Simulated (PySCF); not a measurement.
Identify the unknown among the candidates.

All candidates are C5H9FOS.

- Polarisability: 88.3 au [PBE0/def2-SVPD]
- 13C NMR: chemical shifts (computed TMS as zero) by class: 153.9 (1 C), 107.1 (1 C), 100.9 (1 C), 75.0 (1 C), 18.5 (1 C) ppm [GIAO PBE0/pcSseg-1]
- Dipole: 3.33 D [PBE0/def2-SVPD]
- 1H NMR: chemical shifts (computed TMS as zero) by class: 5.75 (1 H), 4.80 (1 H), 4.80 (1 H), 4.21 (1 H), 3.93 (1 H), 2.27 (3 H), 0.10 (1 H) ppm [GIAO PBE0/pcSseg-1]
- UV, strongest line: among the 8 lowest singlet transitions: S2 at 5.68 eV (218 nm, f = 0.181) [TDDFT PBE0/def2-SVPD]
- Rotational structure: rotational constants A, B, C: 2.939, 0.978, 0.809 GHz [GFN2-xTB]

Gas-phase values; electronic properties from PySCF, density fitting. Levels stand in brackets. The structure is a single GFN2-xTB conformer in the gas phase; no vibrational or solvent corrections. Each NMR value is the plain mean over a class of atoms that symmetry, rotation or inversion makes alike.

Question: Which candidate is it?
A. `O=[S@](CF)CC1CC1`
B. `CC/C(=C/F)[S@@](C)=O`
C. `CS/C(=C\F)[C@@H](C)O`
D. `C=C(SC)[C@H](F)CO`

Answer: D. It is `C=C(SC)[C@H](F)CO`. Numbering: `[CH2:1]=[C:2]([S:3][CH3:4])[C@H:5]([F:6])[CH2:7][OH:8]`. Its formula, C5H9FOS, gives 1 degree of unsaturation: 0 rings and 1 π bond in the structure found. 5 carbons fall into 5 classes; from least to most shielded: fully substituted alkene carbon [C2] (153.9 ppm), terminal =CH2 carbon [C1] (107.1 ppm), sp3 C–F carbon [C5] (100.9 ppm), carbinol carbon (C–OH) [C7] (75.0 ppm), S-methyl carbon [C4] (18.5 ppm). Hydrogen classes from least to most shielded: 1 H on a terminal =CH2 carbon, C1 (5.75 ppm), 1 H on an sp3 C–F carbon, C5 (4.80 ppm), 1 H on a terminal =CH2 carbon, C1 (4.80 ppm), 1 H on a carbinol carbon (C–OH), C7 (4.21 ppm), 1 H on a carbinol carbon (C–OH), C7 (3.93 ppm), 3 H on an S-methyl carbon, C4 (2.27 ppm), 1 H on an alcohol oxygen, O8 (0.10 ppm). The optimised geometry has point group C1 and is an asymmetric top.

The others, at the same levels:
- `CC/C(=C/F)[S@@](C)=O` fails: its computed 13C shifts are 155.9 (1 C), 148.2 (1 C), 48.8 (1 C), 21.4 (1 C), 11.9 (1 C) ppm, 1H shifts are 7.05 (1 H), 3.07 (1 H), 2.37 (3 H), 1.80 (1 H), 1.17 (3 H) ppm and static isotropic polarisability is 85.9 au (against 88.3 au).
- `CS/C(=C\F)[C@@H](C)O` fails: its computed 13C shifts are 152.3 (1 C), 135.1 (1 C), 71.4 (1 C), 26.6 (1 C), 20.6 (1 C) ppm, 1H shifts are 7.31 (1 H), 3.98 (1 H), 2.62 (3 H), 1.53 (1 H), 1.28 (3 H) ppm and rotational constant A is 2.309 GHz (against 2.939 GHz).
- `O=[S@](CF)CC1CC1` fails: its computed 13C shifts are 103.8 (1 C), 68.3 (1 C), 8.3 (1 C), 8.1 (1 C), 7.6 (1 C) ppm and 1H shifts are 5.63 (1 H), 4.93 (1 H), 3.14 (1 H), 1.80 (1 H), 1.47 (1 H), 0.87 (1 H), 0.73 (1 H), 0.35 (1 H), 0.23 (1 H) ppm.

Each candidate is one conformer, not necessarily the lowest. Dipoles, sizes and rotational constants follow the conformer. The torsions of the flexible species, by atom-mapped SMILES:
- `[CH2:1]=[C:2]([S:3][CH3:4])[C@H:5]([F:6])[CH2:7][OH:8]`: C1–C2–S3–C4 3°, C1–C2–C5–F6 22°, C2–C5–C7–O8 -171°, H–O8–C7–C5 59°
- `[CH3:1][CH2:2]/[C:3](=[CH:4]/[F:5])[S@@:6]([CH3:7])=[O:8]`: C1–C2–C3–C4 -69°, C2–C3–S6–C7 -101°
- `[CH3:1][S:2]/[C:3](=[CH:4]\[F:5])[C@@H:6]([CH3:7])[OH:8]`: C1–S2–C3–C4 21°, S2–C3–C6–C7 -60°, H–O8–C6–C3 -63°
- `[O:1]=[S@:2]([CH2:3][F:4])[CH2:5][CH:6]1[CH2:7][CH2:8]1`: O1–S2–C3–F4 -170°, O1–S2–C5–C6 -73°, S2–C5–C6–C7 -155°

Cost: 7 timed runs behind this (inputs of 17 atoms) took 24 s to 1.7 min of wall time each (median 43 s), on one thread of AMD EPYC 7R43 or Arm Neoverse V1 (where recorded). For example: PBE0/pcSseg-1 NMR shielding (4 runs), 24 to 49 s each; TDDFT PBE0/def2-SVPD (2 runs), 43 s to 1.7 min each. This isn't a like-for-like benchmark. Some hosts were shared, so the times are rough.
